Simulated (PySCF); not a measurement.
PySCF input:

```python
from pyscf import gto, scf, dft

mol = gto.M(
    atom='''
    Si   -0.35855426   -0.10157508   -0.14483880
    O    -0.54971084   -0.17916352    1.36867792
    O     1.04414905    0.31503848   -0.88421983
    H     1.06425394    0.33505143   -1.84792149
    ''',
    basis='def2-tzvpd',
    charge=0,
    spin=1,
    verbose=4,
)

mf = dft.UKS(mol, xc='bp86').density_fit(auxbasis='def2-universal-jkfit')
mf.grids.level = 3
mf.conv_tol = 1e-9
mf.max_cycle = 100
mf.max_memory = 1500
mf.kernel()
if not mf.converged:
    mf = mf.newton()
    mf.kernel(mf.make_rdm1())
for _ in range(2):
    mo, _, stable, _ = mf.stability(return_status=True)
    if stable:
        break
    mf.kernel(mf.make_rdm1(mo, mf.mo_occ))
mf.analyze()
```

**Question.** Predict the final energy.

**Answer.** -440.66874 Eh (BP86/def2-TZVPD).

It need not be the lowest isomer of its formula.
